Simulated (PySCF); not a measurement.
C4H11PSi.
Cartesian coordinates in Å at the PBE0-D3(BJ)/def2-SVP level; atoms count from 1:
```xyz
17
C4H11PSi angstrom
C     -1.288    1.442    0.059
C     -0.659    0.099   -0.252
C     -1.452   -1.164    0.122
P      0.135   -2.100    0.515
C      0.629   -0.271    0.527
Si     2.299    0.251   -0.155
H     -2.220    1.586   -0.509
H     -0.607    2.270   -0.196
H     -1.531    1.523    1.132
H     -0.431    0.046   -1.333
H     -2.005   -1.023    1.066
H     -2.140   -1.582   -0.628
H      0.499   -2.319   -0.856
H      0.546    0.062    1.578
H      2.443    1.742   -0.157
H      3.407   -0.328    0.667
H      2.434   -0.237   -1.563
```

Level of theory: TDDFT CAM-B3LYP/def2-SVPD, vertical, gas phase, core orbitals frozen in the response (PySCF 2.14.0, density-fitted response routines).

Ground-to-excited transition dipoles (e·a0, same axes as the geometry; the sign carries no meaning), for the states with f of 0.002 or more among the lowest 7:

```json
{"state": "S1", "E (eV)": "5.827", "μx": "-0.564", "μy": "-0.280", "μz": "-0.063"}
{"state": "S2", "E (eV)": "6.293", "μx": "-0.080", "μy": "0.242", "μz": "0.338"}
{"state": "S3", "E (eV)": "6.787", "μx": "0.015", "μy": "0.734", "μz": "-0.316"}
{"state": "S4", "E (eV)": "7.280", "μx": "-0.013", "μy": "-0.068", "μz": "-0.141"}
{"state": "S5", "E (eV)": "7.357", "μx": "-0.069", "μy": "-0.326", "μz": "0.174"}
{"state": "S6", "E (eV)": "7.468", "μx": "-0.164", "μy": "-0.283", "μz": "-0.007"}
{"state": "S7", "E (eV)": "7.626", "μx": "-0.343", "μy": "0.114", "μz": "-0.133"}
```

(1) Work out the oscillator strengths.

(2) What angle do the transition dipoles of S5 and S6 make?

(3) How is the summed strength of these states shared among x, y and z?

(4) What peak molar absorption coefficient would the strongest computed level give as a lone Gaussian band 0.3 eV wide at half height?

Results:

(1) f = (2/3) ΔE |μ|² with ΔE in hartree (27.2114 eV).

| state | \|μ\|² (au) | \|μ\| (D) | f |
| --- | --- | --- | --- |
| S1 | 0.400 | 1.61 | 0.057 |
| S2 | 0.179 | 1.08 | 0.028 |
| S3 | 0.639 | 2.03 | 0.106 |
| S4 | 0.025 | 0.40 | 0.004 |
| S5 | 0.142 | 0.96 | 0.026 |
| S6 | 0.107 | 0.83 | 0.020 |
| S7 | 0.148 | 0.98 | 0.028 |

(2) |cos θ| = |μa·μb| / (|μa| |μb|) = 0.83, so θ ≈ 34° (taken between 0 and 90°, since the signs are arbitrary).

(3) (2/3) Σ ΔE μα² gives 0.074 for x, 0.147 for y and 0.047 for z, 0.268 in all.

(4) ε(max) = 2.175×10⁸ f / FWHM, with the width in cm⁻¹. S3: 2.175×10⁸ × 0.1063 / 2420 ≈ 9600 L mol⁻¹ cm⁻¹.

All these states lie below the vertical ionisation energy of 8.83 eV (ΔSCF).

One conformer stands for the species.

Without π bonds the low states may be Rydberg-like; a valence basis with one diffuse set may place them up to an eV too high.

The TDDFT CAM-B3LYP/def2-SVPD run behind this (17 atoms in its input) took 73 s of wall time on one thread of Arm Neoverse V2, with a peak memory of 1 GiB. The host was shared with other jobs.
